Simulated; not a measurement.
WN(NMe2)3 (C6H18N4W), relaxed as a singlet with RKS PBE-D4/def2-SVP, starting from the GFN2-xTB geometry. Force threshold 0.03 eV/Å.

In the def2 sets W takes a core potential; there is no spin–orbit coupling. The restricted singlet is unstable towards broken spin symmetry in Hartree–Fock (as tested in another run); at PBE-D4/def2-SVP this wasn't settled.

Start:

Cartesian coordinates in Å:
```
W 0.251 0.199 -0.218
N 1.679 0.698 -1.100
N -0.996 -0.286 -1.640
C -2.380 -0.585 -1.319
C -0.810 -0.240 -3.079
H -3.060 0.195 -1.700
H -2.521 -0.673 -0.236
H -2.690 -1.538 -1.776
H 0.229 0.026 -3.286
H -1.030 -1.217 -3.532
H -1.477 0.505 -3.541
N 0.015 1.624 1.098
C -1.159 1.616 1.951
C 0.759 2.859 1.269
H -0.875 1.762 3.005
H -1.689 0.660 1.879
H -1.858 2.428 1.687
H 1.616 2.845 0.593
H 0.129 3.734 1.043
H 1.116 2.960 2.304
N 0.883 -1.491 0.748
C 2.017 -1.257 1.626
C 1.169 -2.590 -0.160
H 2.232 -2.153 2.227
H 1.793 -0.426 2.308
H 2.923 -1.006 1.042
H 0.307 -2.768 -0.816
H 2.058 -2.370 -0.783
H 1.368 -3.514 0.404
```

(1) Estimate the energy that the relaxation releases and the steps that it takes.

(2) Does the start keep its bonding?

(3) Predict the relaxed structure.

## Answers

(1) 15.0 kcal/mol, in 24 steps; 52 s on 2 threads of AMD EPYC 7R13 on a shared host and a share (18 GiB) of an NVIDIA H100 80GB HBM3. No frequencies were taken in this run, so the end may be a saddle point.

(2) By distances, no bond broke or formed. The bond that changes most is W1–N21, from 2.05 to 1.98 Å (atoms count from 1).

(3) 
```xyz
29

W     0.514    0.329   -0.262
N     1.821    1.162   -0.933
N    -0.681   -0.037   -1.803
C    -1.932   -0.747   -1.594
C    -0.474    0.324   -3.196
H    -2.812   -0.133   -1.901
H    -2.078   -1.014   -0.525
H    -1.970   -1.698   -2.177
H     0.484    0.863   -3.312
H    -0.454   -0.582   -3.849
H    -1.298    0.978   -3.571
N    -0.248    1.588    1.070
C    -1.404    1.192    1.857
C     0.208    2.930    1.390
H    -1.183    1.206    2.952
H    -1.739    0.162    1.606
H    -2.274    1.871    1.685
H     1.086    3.193    0.774
H    -0.595    3.685    1.204
H     0.491    3.015    2.467
N     1.322   -1.299    0.535
C     2.723   -1.690    0.536
C     0.476   -2.267    1.213
H     3.111   -1.797    1.578
H     3.331   -0.932    0.011
H     2.868   -2.674    0.030
H    -0.592   -1.958    1.202
H     0.530   -3.273    0.730
H     0.769   -2.395    2.283
```
Bond lengths: 6 × C–N 1.45 Å; 4 × N–W 1.69 to 1.98 Å; 18 × C–H 1.10 to 1.12 Å.
